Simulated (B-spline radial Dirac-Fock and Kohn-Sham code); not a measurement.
Core and valence levels of Rf⁵⁸⁺

System: Rf⁵⁸⁺, configuration [Kr] 4d10 (predicted ground configuration); nuclear rms radius 5.9532 fm (A = 267).

Level of theory: Dirac-Fock (average of configuration) total-energy differences with a finite nucleus, the Breit interaction including its frequency dependence, and self-energy and vacuum-polarisation corrections; a radial B-spline solver. Correlation and solid-state effects are left out. Energies are counted from the vacuum level.

All terms are in eV, carry their sign (relaxation lowers the binding energy) and add up to the binding energy; ⟨r⟩ is the mean radius of the orbital in the initial state.

```tsv
subshell	−ε (Koopmans)	relaxation	Breit	QED	binding energy	⟨r⟩ (bohr)
K (1s)	161194.1	-82.45	-746.19	-399.89	159965.6	0.011
L1 (2s)	34346.0	-35.45	-101.50	-72.12	34136.9	0.046
L2 (2p1/2)	33353.6	-42.27	-167.42	-10.81	33133.1	0.037
L3 (2p3/2)	26155.6	-33.31	-80.49	-10.48	26031.3	0.049
M1 (3s)	11341.3	-10.90	-22.65	-17.06	11290.7	0.120
M2 (3p1/2)	10889.8	-12.36	-36.69	-3.12	10837.7	0.112
M3 (3p3/2)	9132.7	-9.38	-17.16	-3.12	9103.0	0.133
M4 (3d3/2)	8453.0	-12.09	-15.60	0.97	8426.2	0.114
M5 (3d5/2)	8127.8	-11.07	-10.70	0.23	8106.3	0.119
N1 (4s)	5066.8	-1.98	-7.21	-5.42	5052.2	0.247
N2 (4p1/2)	4856.1	-2.19	-11.38	-0.95	4841.6	0.243
N3 (4p3/2)	4289.3	-1.62	-5.13	-1.02	4281.5	0.274
N4 (4d3/2)	3966.8	-1.89	-4.58	0.27	3960.7	0.262
N5 (4d5/2)	3861.7	-1.67	-3.05	0.04	3857.0	0.270
```

For the deepest level, K (1s), the Breit terms make up -0.466 % of the binding energy, QED -0.250 % and orbital relaxation -0.052 %.

Spin-orbit splittings: 2p 7101.8 eV, 3p 1734.7 eV, 3d 320.0 eV, 4p 560.0 eV, 4d 103.6 eV.

Going to the tabulated ground configuration of the next ion removes an electron from N5 (4d5/2), computed at 3857.0 eV. NIST lists 3857 ± 6 eV as the ionisation energy of this species (theoretical), -0.02 eV from the computed value, within the stated uncertainty.
